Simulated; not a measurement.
Results at the PBE0-D4/def2-TZVP geometry: ideal-gas entropy at 298 K and 1 bar (rigid rotor, harmonic PBE0-D4/def2-TZVP) 356 J/(mol·K); size of the dipole moment (ωB97M-V/def2-TZVPP) 1.09 D; size of the dipole moment (B3LYP/def2-TZVPP) 1.15 D.

Q: Which molecule gave them?
A. `C[N]C`•
B. `N#[C][Ge]([F])[F]`•
C. `C[Si](F)F`•
D. `CN([SiH2])[SiH3]`•

A: D. The others give `C[N]C`•: 282, 1.74, 1.72; `N#[C][Ge]([F])[F]`•: 337, 2.73, 2.65; `C[Si](F)F`•: 311, 2.13, 2.14.

B3LYP here is the variant with VWN-RPA as its local correlation; programs differ in this.

Wall-clock times of runs on species here: PBE0-D4/def2-TZVP vibrational analysis (4 runs), 61 s to 3 min each. They ran on 2 to 4 threads (processor not recorded). Development build of the program.
